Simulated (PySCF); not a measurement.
**Telling isomers of C3H9FO2Si2 apart by NMR**

- coordinates at the GFN2-xTB level
- PBE0/pcSseg-1 with gauge-including orbitals
- program: PySCF 2.14.0 with density-fitted response routines
- single conformer, fast rotation and ring inversion assumed for equivalent nuclei, no solvent model, non-relativistic

δ = σ(ref) − σ, references computed at the same level: $^{1}$H (31.72 ppm), $^{13}$C (186.93 ppm) vs TMS. Splittings of carbon signals by F and P are missing where no couplings were computed. Where no couplings were computed, multiplicities follow the n + 1 count of equivalent neighbours, and m marks all less simple cases (inequivalent or close neighbours, rings, F or P nearby). Shifts are as computed. Against solution values, carbons near 30 ppm lie about +3 ppm off and those near 130 ppm about +5 ppm. Of 1309 compounds with measured shifts, 239 miss one by over three times the rms of a fit or turn the order of signals round; such compounds aren't used in these exercises.

(1) Tabulate the signals of `C[C@@H](F)[Si@@H](C=O)O[SiH3]`, `F[SiH2][C@@H]1C[C@@H](O[SiH3])O1`, `F/C=C\O[SiH2]OC[SiH3]` and their relative energies.

(2) What is the quickest way to tell C[C@@H](F)[Si@@H](C=O)O[SiH3] from F[SiH2][C@@H]1C[C@@H](O[SiH3])O1?

(3) What is the quickest way to tell F[SiH2][C@@H]1C[C@@H](O[SiH3])O1 from F/C=C\O[SiH2]OC[SiH3]?

(4) What is the quickest way to tell C[C@@H](F)[Si@@H](C=O)O[SiH3] from F/C=C\O[SiH2]OC[SiH3]?

Answers

(1) 
| SMILES | carbon types | δC | δH | E rel. (kcal/mol) |
| --- | --- | --- | --- | --- |
| C[C@@H](F)[Si@@H](C=O)O[SiH3] | 2×CH 1×CH3 | 253.6, 87.7, 19.9 | 12.33 (m, 1H), 5.19 (s, 3H), 5.11 (m, 1H), 5.03 (m, 1H), 1.52 (m, 3H) | 0.0 |
| F[SiH2][C@@H]1C[C@@H](O[SiH3])O1 | 2×CH 1×CH2 | 102.7, 67.2, 37.3 | 5.94 (m, 1H), 5.20 (m, 1H), 5.08 (m, 1H), 4.91 (m, 1H), 4.89 (s, 3H), 2.96 (m, 1H), 2.87 (m, 1H) | 2.4 |
| F/C=C\O[SiH2]OC[SiH3] | 2×CH 1×CH2 | 142.6, 132.9, 49.1 | 6.54 (m, 1H), 5.88 (m, 1H), 5.05 (s, 2H), 3.98 (m, 3H), 3.86 (m, 2H) | 24.5 |

Energies are electronic energies at PBE0/pcSseg-1 on these geometries, without zero-point or thermal terms, each for the one conformer computed, which needn't be the lowest.

(2) Both give the same number of carbon signals, but DEPT or the intensities differ. The first has a carbonyl carbon (CH) at 253.6 ppm, the second an sp3 CH2 in a ring at 37.3 ppm. Their most deshielded carbons lie at 253.6 and 102.7 ppm. In the proton spectra the most deshielded non-exchanging signals are 12.33 (m, 1H) and 5.94 (m, 1H).

(3) Both give the same number of carbon signals, with the same numbers of each carbon type, so the positions decide. The first has an sp3 CH bonded to O and Si at 67.2 ppm, the second a β carbon of an enol-ether or enamine type C=C (CH) at 142.6 ppm. Their most deshielded carbons lie at 102.7 and 142.6 ppm. In the proton spectra the most deshielded non-exchanging signals are 5.94 (m, 1H) and 6.54 (m, 1H).

(4) Both give the same number of carbon signals, but DEPT or the intensities differ. The first has a carbonyl carbon (CH) at 253.6 ppm, the second an sp3 CH2 bonded to O and Si at 49.1 ppm. Their most deshielded carbons lie at 253.6 and 142.6 ppm. In the proton spectra the most deshielded non-exchanging signals are 12.33 (m, 1H) and 6.54 (m, 1H).

Timing: 3 timed runs behind this (PBE0/pcSseg-1 NMR shielding; inputs of 17 atoms) needed 48 to 72 s of wall time each, on one thread of Arm Neoverse N1 or Arm Neoverse V1. The hosts were shared with other jobs, which can slow a run.
